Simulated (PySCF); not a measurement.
Vertical excitation energies

Species: Mo(N2)(CO)5, C5MoN2O5 (singlet state).
Bonds: Mo1–N2, Mo1–C4, Mo1–C6, Mo1–C8, Mo1–C10, Mo1–C12, N2–N3, C4–O5, C6–O7, C8–O9, C10–O11, C12–O13.

Method used: TDDFT CAM-B3LYP/def2-SVPD, vertical, gas phase, core orbitals frozen in the response, def2 core potentials past Kr (PySCF 2.14.0, density-fitted response routines). Geometry: PBE0-D3(BJ)/def2-SVP; no solvent, vibrations or thermal averaging. Spin–orbit coupling is left out.

| state | E (eV) | λ (nm) | ν̃ (cm⁻¹) | f | main configurations (H = HOMO, L = LUMO) |
| --- | --- | --- | --- | --- | --- |
| S1 | 3.54 | 350.6 | 28520 | 0.0000 | H-2→L (93%) |
| S2 | 3.63 | 341.6 | 29280 | 0.011 | H-1/H→L (≥79%), H-2→L+1/L+2 (≥15%) |
| S3 | 3.63 | 341.5 | 29280 | 0.011 | H-1/H→L (≥79%), H-2→L+1/L+2 (≥15%) |
| S4 | 3.74 | 331.5 | 30160 | 0.0000 | H-1/H→L+1/L+2 (≥85%) |
| S5 | 3.86 | 321.3 | 31120 | 0.0000 | H-1/H→L+1/L+2 (≥88%) |
| S6 | 3.89 | 318.7 | 31380 | 0.0000 | H-1/H→L+1/L+2 (98%) |
| S7 | 4.23 | 293.1 | 34120 | 0.023 | H-1/H→L+1/L+2 (≥45%), H-1/H→L+3 (≥15%) |
| S8 | 4.33 | 286.1 | 34950 | 0.022 | H-2→L+1/L+2 (≥54%), H-1/H→L+5 (≥37%) |
| S9 | 4.33 | 286.1 | 34950 | 0.022 | H-2→L+1/L+2 (≥54%), H-1/H→L+5 (≥37%) |

Triplets, Tamm–Dancoff:

| state | E (eV) | λ (nm) | main configurations (H = HOMO, L = LUMO) |
| --- | --- | --- | --- |
| T1 | 3.26 | 380.6 | H-1/H→L (≥94%) |
| T2 | 3.26 | 380.6 | H-1/H→L (≥94%) |
| T3 | 3.40 | 364.6 | H-2→L (92%) |

The lowest singlet comes at 351 nm (341 kJ/mol) in the ultraviolet; it is dark (f under 0.0005); its leading configuration is HOMO-2→LUMO (93%). The most intense listed level is S8/S9 at 4.33 eV (286 nm, f = 0.043 summed), 0.80 eV above S1. It is the last of those listed, so stronger ones may follow. S2/S3 and S8/S9 lie within about 0.01 eV of each other in each set; the point group C4v has degenerate representations, and within a degenerate level the listed configurations can mix freely. For S1 the Löwdin share of molybdenum is 53% in HOMO-2 and at most 12% in LUMO; for S8 the Löwdin share of molybdenum is 53% in HOMO-2 and at most 9% in LUMO+1. Orbital energies (eV): HOMO-3 -13.29, HOMO-2 -8.27, HOMO-1 -8.09, HOMO -8.09, LUMO -1.12, LUMO+1 -0.80, LUMO+2 -0.79. The listed states span 0.80 eV, and the widest gap between neighbours is 0.34 eV (S6 to S7). Of the 9 states listed, 5 reach f = 0.01 and 4 stay under 0.0005. No computed singlet lies in the visible range (380 to 750 nm); the lowest, at 351 nm, stands 0.27 eV above its violet end (3.26 eV); a Tamm–Dancoff triplet lies at 381 nm, without intensity as long as spin–orbit coupling is left out. The vertical ionisation energy (ΔSCF) is 8.63 eV, 4.29 eV above S9. Orbitals of the list HOMO-3 to LUMO+2 that lie within 0.01 eV of each other are written together with a slash and their weights summed (≥ marks a lower bound); for degenerate orbitals outside that list single weights are arbitrary. The window holds the lowest 10 singlets. The highest level found (4.34 eV, f 0.0001 so far) is left out, since the window may have cut off a degenerate partner.

Time and hardware: the TDDFT CAM-B3LYP/def2-SVPD run behind this (13 atoms in its input) took 9.2 min (wall time) on one thread of Arm Neoverse V1, with a peak memory of 1.8 GiB. The host was shared with other jobs, which can slow a run.
